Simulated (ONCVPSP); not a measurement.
**Cutoff test, cobalt, ONCV**

| Property | Result |
| --- | --- |
| Element | cobalt (Co) |
| Generator | ONCVPSP 4.0.1 |
| Type | optimised norm-conserving Vanderbilt (ONCV) |
| Functional | PBE |
| Relativity | scalar-relativistic |
| Frozen core | [Ar] |
| Valence charge | 9 |
| Reference configuration | 3d7 4s2 |
| Partial waves | 4s: rc 2.30 bohr, ncon 4, nbas 8, qcut 2.4 1/bohr, 2 projectors, debl 3.2 Ha; p scattering state at 0.41 Ha: rc 2.40 bohr, ncon 5, nbas 8, qcut 3.6 1/bohr, 2 projectors, debl 0.8 Ha; 3d: rc 1.60 bohr, ncon 4, nbas 8, qcut 9.4 1/bohr, 2 projectors, debl 2 Ha |
| Local potential | polynomial inside 1.25 bohr (lpopt 5, dvloc0 6 Ha) |
| Core correction | Teter function, fcfact 4.5, rcfact 1.8 |

In the p channel the program set the typed energies aside and used 0.050, 0.850 Ha.

Question: For each optimised wave give the share of its norm inside rc, the residual kinetic energy above qcut (Ha) and the cutoffs (Ha) for errors of 10, 1, 0.1 and 0.01 mHa per electron.

Answer:

```csv
wave,norm inside rc,residual KE,10 mHa,1 mHa,0.1 mHa,0.01 mHa
4s,0.340,4.9e-03,2.2,9.4,30.0,35.2
s projector 2,0.115,2.2e-01,11.3,37.9,44.7,50.0
p projector 1,0.308,5.7e-05,1.1,3.8,6.0,13.9
p projector 2,0.278,3.0e-03,3.4,22.2,41.8,47.1
3d,0.839,1.7e-05,31.5,37.0,41.0,53.5
d projector 2,0.100,6.8e-05,31.4,38.0,43.5,91.8
```

The occupied waves need 37 Ha and 41 Ha for 1 and 0.1 mHa. Note: no bound ghost flagged; GHOST(+) flagged for s at 110.1 eV. Its largest configuration-test error is -789 meV.

Timing: the ONCVPSP run behind this took 2.6 s of wall time on one thread (processor not recorded).
